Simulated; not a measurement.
Results of a calculation; reference values are marked as such.
All-electron atom: Th2+ in [Rn] 5f1 6d1. Level of theory: scalar-relativistic Kohn-Sham, LDA (Slater exchange, Perdew-Wang correlation), spin-polarised, spherical densities, finite nucleus; open shells are filled with parallel spins first (spin-orbit coupling, left out, can overturn this in heavy ions); Fermi nuclear charge, rms radius 5.7848 fm (a radial shooting solver on a logarithmic mesh with Libxc functionals).

Normalised radial functions P(r) = r R(r), r in bohr:

```
   r/bohr * 6p down, o 6d up, + 6d down (the largest magnitude, 0.811, reaches the edge; | marks zero, & curves that meet)
0.0008884                             &
 0.001214                             &
 0.001645                             &
 0.002247                             &
 0.003046                             &
 0.004161                             &*
 0.005684                             &*
 0.007703                             & *
  0.01052                             & *
  0.01438                             &  *
  0.01949                             &   *
  0.02662                             |&   *
  0.03637                             | &  *
  0.04929                             |  &
  0.06733                            *|   &
  0.09126                       *     |    &
   0.1247                      *      |  &
   0.1703                            &|
   0.2308                        &    |       *
   0.3153                       &     |        *
   0.4308                          *  &
   0.5839              *              |       &
   0.7977                    *        |         &
     1.09                             |+o        *
    1.477                  &          |                          *
    2.018        &                    |                         *
    2.734       o+                    |              *
    3.736              &              |    *
    5.103                      &      |*
    6.917                           & *
    9.449                             &
```

6p down: eigenvalue -33.731 eV, 4 radial nodes at r = 0.0613, 0.174, 0.404, 0.927 bohr, <r> = 1.89 bohr, 90 % of the charge inside 2.73 bohr. 6d up: eigenvalue -14.293 eV, 3 radial nodes at r = 0.160, 0.431, 1.13 bohr, <r> = 2.85 bohr, 90 % of the charge inside 4.21 bohr. 6d down (empty): eigenvalue -13.488 eV, 3 radial nodes at r = 0.160, 0.431, 1.13 bohr, <r> = 2.87 bohr, 90 % of the charge inside 4.28 bohr.

Cost: the run behind this needed 0.43 s (wall time) on one thread (processor not recorded).
